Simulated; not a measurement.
Calculated with an electronic-structure code (gas phase, PBE0-D4/def2-TZVP geometries, no zero-point term in ΔE). CBS: MP2 limit from def2 TZ/QZ plus the TZ coupled-cluster correction, frozen cores. Functionals use def2-TZVPP. B3LYP here is the variant with VWN-RPA as its local correlation; programs differ in this. For Se outer-core shells are correlated without core-valence functions, which leaves a few kJ/mol of doubt a bond. Scalar relativity is left out up to krypton. One conformer a species, not always the lowest.

Reaction (redistribution): `F[SiH2]O[SiH2]Cl` + `CC(O)[SeH]` → `C[SiH2]O[SiH2]Cl` + `OC(F)[SeH]`

(1) Is it downhill or uphill in electronic energy at CCSD(T)/CBS, and by how much? (Estimate.)

(2) What do these levels give: PBE-D4, ωB97X-V, B2PLYP, B3LYP, MP2/def2-TZVPP, SCS-MP2/def2-TZVPP? (Estimate.)

Largest T1 diagnostic among the species: 0.011.

## Answers

(1) The program gave: Uphill: ΔE = +38.7 kcal/mol.

(2) Computed: PBE-D4 31.3, ωB97X-V 34.8, B2PLYP 36.8, B3LYP 34.8, MP2/def2-TZVPP 39.7, SCS-MP2/def2-TZVPP 39.5 kcal/mol.

From PBE to PBE0 (25 % exact exchange), in def2-TZVPP and without D4, ΔE moves by +2.1 kcal/mol.

Wall-clock times of runs on species here (7 to 12 atoms): PBE-D4/def2-TZVPP single point (4 runs), 1.9 to 9 s each; PBE0-D4/def2-TZVP vibrational analysis (3 runs), 3.2 to 5.6 min each. They ran on 2 to 4 threads of various AMD EPYC and Arm Neoverse processors. The hosts were shared, and the program was a development build.
